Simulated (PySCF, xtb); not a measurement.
C₆H₁₇N₂Si, SMILES CCN(CC)[SiH2][N]CC (connectivity only; charge and spin as stated), charge -1, multiplicity 1.

GFN2-xTB (xtb) at its own geometry gives an orbital gap of 5.17 eV.

Coordinates come from a B3LYP-D3(BJ)/def2-SVPD optimisation. The multiplicity is an assumed one; no other spin state was optimised. The isomer is the one that the SMILES or the coordinates give; other isomers of the formula were not compared. The values are those of a single conformer.

What does PBE/def2-SVPD in PySCF give? (Estimate from the structure and the level; the computed values follow.)

gap 2.57 eV (levels 0.51 and 3.08 eV).
